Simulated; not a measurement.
Two isomers of C2H6O3Si: A = `CO[SiH](O)C=O`, B = `O=CO[SiH2]CO`.

Program: an electronic-structure code. Geometries: PBE0-D4/def2-TZVP. ΔE: electronic, gas phase. CCSD(T)/CBS adds triple-zeta CCSD(T) − MP2 to the extrapolated MP2 energy (def2 sets, frozen cores). Functionals use def2-TZVPP. B3LYP here is the variant with VWN-RPA as its local correlation; programs differ in this. One conformer a species, not always the lowest.

A:

```xyz
12

C     0.3558    0.4407   -2.0404
O     0.6197   -0.0136   -0.7302
Si   -0.3445    0.2208    0.5622
O    -1.7225   -0.6520    0.5840
C     0.6804   -0.4567    2.0370
O     0.2334   -1.3990    2.6507
H     1.2893    0.4219   -2.6046
H    -0.0315    1.4659   -2.0394
H    -0.3700   -0.2096   -2.5371
H    -0.7080    1.6572    0.6472
H    -1.6726   -1.4363    1.1415
H     1.6706   -0.0393    2.3290
```

B:

```xyz
12

O     0.451    1.299   -1.851
C     1.471    1.240   -1.224
O     1.560    0.832    0.036
Si    0.141    0.428    0.887
C    -0.769   -0.989    0.052
O    -1.668   -1.497    1.028
H     2.457    1.516   -1.625
H     0.661    0.013    2.207
H    -0.702    1.639    1.004
H    -0.051   -1.752   -0.283
H    -1.286   -0.610   -0.836
H    -2.264   -2.120    0.607
```

**Question.** Which isomer does CCSD(T)/CBS put lower? Give the gap. (Estimate.)

**Answer.** The calculation gave: A, by 86.4 kJ/mol.

**Question.** Give E(B) − E(A) in kJ/mol with CCSD/def2-TZVPP, CCSD(T)/def2-TZVPP, MP2/def2-TZVPP, B3LYP-D4, PBE-D4, ωB97M-V, B3LYP. (Best estimate.)

**Answer.** The program gave: CCSD/def2-TZVPP 85.1, CCSD(T)/def2-TZVPP 82.8, MP2/def2-TZVPP 83.5, B3LYP-D4 80.3, PBE-D4 66.4, ωB97M-V 79.3, B3LYP 80.8. None reverses the order clearly.

Largest T1 diagnostic: 0.014.

From PBE to PBE0 (25 % exact exchange), in def2-TZVPP and without D4, E(B) − E(A) moves by +3.7 kJ/mol.

Wall-clock times of runs on species here (12 atoms): PBE-D4/def2-TZVPP single point (2 runs), 2.8 to 3 s each; PBE0-D4/def2-TZVPP single point (2 runs), 3.2 to 3.6 s each; B3LYP-D4/def2-TZVPP single point (2 runs), 5.5 to 6 s each; wB97M-V/def2-TZVPP single point (2 runs), 13 to 14 s each; PBE0-D4/def2-TZVP relaxation (2 runs), 38 to 66 s each; CCSD(T)/def2-TZVPP single point (2 runs), 5.5 to 5.6 min each. They ran on 4 threads of Arm Neoverse V2. The hosts were shared with other jobs. The program was a development build.
